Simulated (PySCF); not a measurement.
A side-by-side comparison of computed properties.

First species: Ga(NCMe)H3, C2H6GaN.
SMILES: `[H][Ga]([H])([H])<-[N]#CC`

Second species: GeH₄.
Cartesian coordinates in Å at the PBE0-D3(BJ)/def2-SVP level; atoms count from 1:
```
atom  x, y, z in Å
Ge1    0.000    0.000    0.000
H2     0.010   -0.020    1.537
H3     1.446    0.011   -0.522
H4    -0.732    1.259   -0.491
H5    -0.724   -1.251   -0.524
```

Levels: PBE0/def2-SVPD for dipole moment, HOMO energy, LUMO energy, HOMO–LUMO gap, static isotropic polarisability and electronic spatial extent ⟨r²⟩ about the centre of nuclear charge; TDDFT PBE0/def2-SVPD for lowest singlet excitation; TDA PBE0/def2-SVPD for lowest triplet excitation (Tamm–Dancoff). Geometries: PBE0-D3(BJ)/def2-SVP. Each structure is a single optimised conformer of the isolated species, non-relativistic unless stated; the electronic structure was computed with PySCF and density fitting.

```tsv
property	column X	column Y
dipole moment	0.00 D	7.64 D
HOMO energy	-9.63 eV	-7.27 eV
LUMO energy	0.22 eV	-0.56 eV
HOMO–LUMO gap	9.85 eV	6.71 eV
lowest singlet excitation	8.68 eV	5.61 eV
lowest triplet excitation (Tamm–Dancoff)	7.91 eV	5.36 eV
static isotropic polarisability	35.2 au	67.8 au
electronic spatial extent ⟨r²⟩ about the centre of nuclear charge	80 bohr²	833 bohr²
```

**Question.** Which column belongs to which species?

**Answer.** Column X is the second species and column Y the first. The first has 10 atoms and 56 electrons, the second 5 and 36.

**Question.** How does each property change from the first species to the second?

**Answer.** dipole moment -7.64 D; HOMO energy -2.36 eV; LUMO energy +0.78 eV; HOMO–LUMO gap +3.14 eV; lowest singlet excitation +3.07 eV; lowest triplet excitation (Tamm–Dancoff) +2.55 eV; static isotropic polarisability -32.6 au; electronic spatial extent ⟨r²⟩ about the centre of nuclear charge -753 bohr².

On the first: The vertical singlet–triplet gap S1 − T1 is 0.25 eV (TDDFT singlet less Tamm–Dancoff triplet). S1 lies 1.10 eV below the HOMO–LUMO gap. The calculation is non-relativistic and has no spin–orbit coupling, an omission that weighs most on gallium.

On the second: The principal polarisabilities are 35.2, 35.2 and 35.2 au; their mean is the isotropic value. The polarisability is 5.21 Å³ as a volume (1 au = 0.148185 Å³), or 0.98 au for each of the 36 electrons. Relativistic effects, spin–orbit coupling among them, are left out although an element past zinc is present.

Timing: of two timed runs behind this (TDDFT PBE0/def2-SVPD; inputs of 5 to 10 atoms), the shorter needed 3.6 s of wall time and the longer 58 s, on one thread of Intel Xeon at 2.5 GHz (where recorded). Some hosts were shared, so the times are rough.
